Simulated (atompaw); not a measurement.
**An all-electron radial function and its pseudo partner (Cm (Z = 96))**

Columns: radius, all-electron u(r) and pseudo u(r) of the 7s shell (level -5.23 eV) of curium in the configuration [Xe] 4f14 5d10 5f7 6s2 6p6 6d1 7s1.5 7p0.5; LDA (PW92), scalar-relativistic, PAW (atompaw) scheme, atompaw 4.2.0.5.

```tsv
r (bohr)	all-electron	pseudo
0.115	0.0833	-0.0186
0.231	-0.1289	-0.0360
0.346	0.0290	-0.0507
0.462	0.1763	-0.0616
0.577	0.1415	-0.0675
0.692	0.0051	-0.0677
0.808	-0.1391	-0.0614
0.923	-0.2388	-0.0484
1.038	-0.2825	-0.0285
1.154	-0.2757	-0.0016
1.269	-0.2310	0.0315
1.385	-0.1608	0.0706
1.500	-0.0773	0.1142
1.615	0.0116	0.1615
1.731	0.1008	0.2117
1.846	0.1848	0.2627
1.962	0.2624	0.3138
2.077	0.3311	0.3629
2.192	0.3910	0.4091
2.308	0.4424	0.4516
2.423	0.4848	0.4889
2.538	0.5192	0.5207
2.654	0.5464	0.5468
2.769	0.5667	0.5667
2.885	0.5811	0.5811
3.000	0.5901	0.5901
```

Task: How many radial nodes do the two functions have?

Result: The all-electron 7s function has n − l − 1 = 6 (the table is too coarse to show those close to the nucleus); the pseudo-wave has 1, since 1 lower shell of the same l stays in the valence.

Task: Is the pseudo-wave norm-conserving?

Result: No, it belongs to a PAW set: the norm inside the radius is not constrained, and the difference is carried by the augmentation charge.

Timing: the atompaw run behind this took 15 s of wall time on one thread (processor not recorded).
